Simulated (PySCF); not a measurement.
Predicted microwave data (PBE0-D3(BJ)/def2-SVP geometry optimisation, gas phase in PySCF) for one isomer of C7H12BN:

* Rotational constants: A = 3420, B = 912.7, C = 751.1 MHz
* Dipole components: |μa| = 3.48 D, |μb| = 2.29 D, |μc| = 0.36 D
* Inertial defect: -28.65 u·Å²
* κ: -0.88

Question: Which candidate fits, each taken in the one conformer that was computed?
A. `[CH3:1][CH:2]1[CH2:3][CH2:4][B:5]([C:6]#[N:7])[CH2:8][CH2:9]1` with C1–C2–C3–C4 176°, C2–C3–C4–B5 40°, C3–C4–B5–C6 166°, C4–B5–C8–C9 20°
B. `[N:1]#[C:2][CH2:3][B:4]1[CH2:5][CH2:6][CH2:7][CH2:8][CH2:9]1` with C2–C3–B4–C5 -12°, C3–B4–C5–C6 -160°, B4–C5–C6–C7 -40°, C5–C6–C7–C8 59°, C6–C7–C8–C9 -60°
C. `[BH3-:1][n+:2]1[cH:3][cH:4][c:5]([CH2:6][CH3:7])[cH:8][cH:9]1` with C4–C5–C6–C7 90°
D. `CB(c1n(ccc1)C)C`

Answer: B. It is N#CCB1CCCCC1, an asymmetric top, point group C1. The candidates at the same level (rigid rotor, commonest isotopes):

```json
{"SMILES": "[BH3-][n+]1ccc(CC)cc1", "A (MHz)": "4453", "B (MHz)": "945.3", "C (MHz)": "843.1", "μa (D)": "7.50", "μb (D)": "0.04", "μc (D)": "0.82", "Δ (u·Å²)": "-48.64", "point group": "near Cs", "rotor": "near-prolate asymmetric top"}
{"SMILES": "CC1CCB(C#N)CC1", "A (MHz)": "4063", "B (MHz)": "876.0", "C (MHz)": "748.7", "μa (D)": "3.77", "μb (D)": "0.00", "μc (D)": "0.27", "Δ (u·Å²)": "-26.29", "point group": "Cs", "rotor": "near-prolate asymmetric top"}
{"SMILES": "N#CCB1CCCCC1", "A (MHz)": "3420", "B (MHz)": "912.7", "C (MHz)": "751.1", "μa (D)": "3.48", "μb (D)": "2.29", "μc (D)": "0.36", "Δ (u·Å²)": "-28.65", "point group": "C1", "rotor": "asymmetric top"}
{"SMILES": "CB(C)c1cccn1C", "A (MHz)": "2445", "B (MHz)": "1401", "C (MHz)": "905.9", "μa (D)": "0.96", "μb (D)": "1.92", "μc (D)": "0.00", "Δ (u·Å²)": "-9.43", "point group": "Cs", "rotor": "asymmetric top"}
```

`[BH3-][n+]1ccc(CC)cc1` has A 30 % too high; `CB(C)c1cccn1C` has B 54 % too high; `CC1CCB(C#N)CC1` has A 19 % too high. No structure here is proved a minimum.

Cost: 4 timed runs behind this (PBE0-D3(BJ)/def2-SVP geometry optimisation; inputs of 21 atoms) took 54 s to 14 min of wall time each, on one thread of various Arm Neoverse and Intel Xeon processors. The hosts were shared with other jobs, which can slow a run.
